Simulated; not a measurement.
Values are calculated unless marked as measured or tabulated.
Rb III, 35 electrons, occupied as [Ar] 3d10 4s2 4p5. Level of theory: scalar-relativistic Kohn-Sham, BP86, spin-polarised, spherical densities, point nucleus; open shells are filled with parallel spins first (spin-orbit coupling, left out, can overturn this in heavy ions) (a radial shooting solver on a logarithmic mesh with Libxc functionals).

Unscreened Slater integrals over Kohn-Sham orbitals (eV). They are taken over the spin-up orbitals. Empty in this configuration: 4d.

integral     value
F0(4p,4p)   15.029
F2(4p,4p)   7.9187
F0(4p,4s)   16.005
G1(4p,4s)   10.754
F0(4p,3d)   19.510
F2(4p,3d)   4.2014
G1(4p,3d)   1.3828
G3(4p,3d)   1.2968
F0(4p,4d)   11.606
F2(4p,4d)   5.3536
G1(4p,4d)   6.3372
G3(4p,4d)   3.8322
F0(4s,4s)   17.233
F0(4s,3d)   21.960
G2(4s,3d)   1.8483
F0(4s,4d)   12.010
G2(4s,4d)   4.1297
F0(3d,3d)   47.438
F2(3d,3d)   22.923
F4(3d,3d)   14.467
F0(3d,4d)   13.338
F2(3d,4d)   1.8533
F4(3d,4d)  0.73788
G0(3d,4d)  0.60811
G2(3d,4d)  0.64057
G4(3d,4d)  0.47069
F0(4d,4d)   9.8311
F2(4d,4d)   4.9703
F4(4d,4d)   3.2301

Derived for the open shells (J is the average intra-shell exchange parameter used in DFT+U). 4p: J = F2/5 = 1.584 eV.

The run behind this took 0.22 s of wall time on one thread (processor not recorded).
